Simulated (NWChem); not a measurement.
# Al$_{2}$H$_{6}$; SMILES of its parts [AlH3].[AlH3]

```xyz
8

Al     1.2993     0.0000    -0.0429
Al    -1.2993     0.0000    -0.0429
H      0.0000     1.1580    -0.0419
H      1.9891     0.0000     1.3757
H      1.9870     0.0000    -1.4623
H      0.0000    -1.1580    -0.0419
H     -1.9891     0.0000     1.3757
H     -1.9870     0.0000    -1.4623
```
Atoms are numbered in this order, from 1.

Computed with NWChem. Pople sets run with spherical d functions. Structure relaxed at the PBE0-D3(BJ)/def2-TZVP level. GIAO values for the isolated, static molecule; σ is the absolute isotropic shielding.

| level | basis functions | σ Al1 (ppm) | σ H3 (ppm) | σ H4 (ppm) |
|---|---|---|---|---|
| Hartree-Fock/6-31G* | 48 | [?] | [?] | 27.87 |
| Hartree-Fock/6-311G** | 88 | 471.2 | 29.58 | 27.71 |
| Hartree-Fock/def2-SVP | 66 | 498.1 | 29.52 | 27.71 |
| Hartree-Fock/def2-TZVP | 110 | 469.6 | 29.21 | 27.69 |
| Hartree-Fock/IGLO-II | 106 | 472.2 | 29.48 | 27.73 |
| Hartree-Fock/IGLO-III | 148 | 471.8 | 29.36 | 27.68 |
| Hartree-Fock/pcSseg-2 | 170 | 468.0 | 29.45 | 27.68 |

Question: Complete the blanks.

Answer: 
- Hartree-Fock/6-31G*, σ Al1 (ppm): 512.0
- Hartree-Fock/6-31G*, σ H3 (ppm): 30.18
